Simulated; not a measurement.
Isomer energy: PBE against B3LYP (VWN5) for 8 period-4 main-group species (kcal/mol; each level at its own relaxed geometries; where no basis is named, def2-TZVP; DFT functionals carry a dispersion term only where D3 is named).

```
species                                                                                                                         quantity   PBE
-----------------------------------------------------  ---------------------------------------------------------------------------------  ----
C2H10Ge2, singlet                                                             C[CH2][GeH2][GeH3] (C1) above [CH3][GeH]([CH3])[GeH3] (Cs)   8.7
Ge2H8Si2, singlet                                                     [SiH2]=[GeH][GeH2][SiH3] (C1) above [SiH3][Ge]([SiH3])=[GeH2] (Cs)   9.3
Ga2H4O2 (SMILES [OH][GaH][O][GaH2]), singlet                              bonds 3 Ga–H, 3 Ga–O, 1 H–O (Cs) above [OH][GaH][O][GaH2] (Cs)  37.5
GeH6Si2, singlet                                                                     [SiH2]=[SiH][GeH3] (C1) above [SiH3][Ge][SiH3] (C2)   9.1
Ge2H10Si2 (SMILES [SiH3][GeH]([SiH3])[GeH3]), singlet                [SiH3][SiH]([GeH3])[GeH3] (Cs) above [SiH3][GeH]([SiH3])[GeH3] (Cs)   5.3
CH4GaN (SMILES [H]/N=[CH]/[GaH2]), singlet                                                     N[CH][GaH] (C1) above [NH][CH][GaH2] (Cs)  10.3
Ga(Me)3 (SMILES [CH3][Ga]([CH3])[CH3]), singlet                                     C[CH](C)[GaH2] (Cs) above [CH3][Ga]([CH3])[CH3] (C1)  21.2
C2H8GaN (SMILES C[NH][GaH][CH3]), singlet              bonds 1 C–Ga, 5 C–H, 1 C–N, 1 Ga–H, 1 Ga–N, 2 H–N (C1) above C[NH][GaH][CH3] (Cs)  41.2
```

### Question
In which direction, and by how much, should these PBE values differ from B3LYP (VWN5)?

### Answer
Over these rows PBE lies above B3LYP (VWN5) in 0 and below it in 8. Mean signed difference -2.21 kcal/mol (median -2.04), mean absolute 2.21 kcal/mol. Range: -4.7 (Ga2H4O2 (SMILES [OH][GaH][O][GaH2]), singlet) to -0.1 (C2H10Ge2, singlet); nearest: C2H10Ge2, singlet.

| species | quantity | PBE | B3LYP (VWN5) | PBE − B3LYP (VWN5) |
|---|---|---|---|---|
| C2H10Ge2, singlet | C[CH2][GeH2][GeH3] (C1) above [CH3][GeH]([CH3])[GeH3] (Cs) | 8.7 | 8.9 | -0.1 |
| Ge2H8Si2, singlet | [SiH2]=[GeH][GeH2][SiH3] (C1) above [SiH3][Ge]([SiH3])=[GeH2] (Cs) | 9.3 | 10.1 | -0.8 |
| Ga2H4O2 (SMILES [OH][GaH][O][GaH2]), singlet | bonds 3 Ga–H, 3 Ga–O, 1 H–O (Cs) above [OH][GaH][O][GaH2] (Cs) | 37.5 | 42.2 | -4.7 |
| GeH6Si2, singlet | [SiH2]=[SiH][GeH3] (C1) above [SiH3][Ge][SiH3] (C2) | 9.1 | 13.5 | -4.4 |
| Ge2H10Si2 (SMILES [SiH3][GeH]([SiH3])[GeH3]), singlet | [SiH3][SiH]([GeH3])[GeH3] (Cs) above [SiH3][GeH]([SiH3])[GeH3] (Cs) | 5.3 | 7.4 | -2.1 |
| CH4GaN (SMILES [H]/N=[CH]/[GaH2]), singlet | N[CH][GaH] (C1) above [NH][CH][GaH2] (Cs) | 10.3 | 13.7 | -3.4 |
| Ga(Me)3 (SMILES [CH3][Ga]([CH3])[CH3]), singlet | C[CH](C)[GaH2] (Cs) above [CH3][Ga]([CH3])[CH3] (C1) | 21.2 | 21.5 | -0.3 |
| C2H8GaN (SMILES C[NH][GaH][CH3]), singlet | bonds 1 C–Ga, 5 C–H, 1 C–N, 1 Ga–H, 1 Ga–N, 2 H–N (C1) above C[NH][GaH][CH3] (Cs) | 41.2 | 43.2 | -2.0 |

Energies are electronic, between relaxed structures, without zero-point terms. B3LYP (VWN5) is itself an approximate functional, so these are differences between two approximations. How the rows were picked: each rests on the lowest structure that B3LYP (VWN5) found for a species, and only if it has the bonds drawn (isomer and cluster sets apart). 32 such values of this class stand on points that pass the checks (modes over 15 cm⁻¹, clear bonding, no singlet with degenerate open orbitals and, where defined, T1 under 0.022 for singlets or 0.03 for open shells and <S²> within 0.1 of the pure value); species with a large T1 in CCSD(T) are not taken. For 25 of them PBE reaches like points (same bonds, angles within 12°, torsions within 30°, angle sums at three-coordinate atoms within 8°) that pass too; the other 7 are left out, so the spread may be understated. These 8, one a species, are a random draw from those not tabulated elsewhere. Differences are taken before rounding. The two Ga2H4O2 isomers have the same bond counts: in the upper one, [O][GaH][OH][GaH2], the hydroxyl H sits on the bridging oxygen instead of the terminal one.

CH4GaN (SMILES [H]/N=[CH]/[GaH2]), singlet, Ga(Me)3 (SMILES [CH3][Ga]([CH3])[CH3]), singlet: The multiplicity was held at 1; other spin states were not compared, and one may lie lower.
